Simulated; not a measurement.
The numbers below are computed, except where a source is named.
Problem. Numerical settings for neutral mendelevium, [Rn] 5f13 7s2. Code: a radial shooting solver on a logarithmic mesh with Libxc functionals. Model: Dirac Kohn-Sham, BLYP, spin-unpolarised, spherical densities, point nucleus; open shells fill j = l - 1/2 first. The defaults (mesh step 0.008 in ln r, mesh end at 40 bohr or more with all orbitals vanishing there, Anderson mixing 0.5 over 9 steps, residual threshold near 1e-9 with the energy settled to 1e-9 hartree or 1e-11 of itself, here a cap of 81 iterations) give E = -35859.577 hartree and 5f7/2 at -4.003 eV in 16 iterations. Run on one thread of a shared host, so times are rough (Arm Neoverse V1): 0.26 s of CPU time, 0.26 s wall, 16 iterations on 2728 mesh points. One setting is changed at a time: mesh step in ln r 0.2; mesh step in ln r 0.02; mesh step in ln r 0.08; mesh end (bohr) 1; mesh end (bohr) 3; residual threshold 1e-13; residual threshold 0.01; mixing 2.5; linear mixing, mixing 0.2; linear mixing, mixing 1; mixing history 20; iteration cap 8. Which runs fail to converge, and which converge to a wrong energy?

Solution. Not converged within the cap: mesh step in ln r 0.2; mesh step in ln r 0.08; linear mixing, mixing 0.2; linear mixing, mixing 1; iteration cap 8. Settled on a wrong energy, with an occupied level pushed above zero by the early mesh end: mesh end (bohr) 1 (+480 hartree); mesh end (bohr) 3 (+3.27 hartree). Apart from these: no run marked as converged misses the energy by more than 1 mhartree.
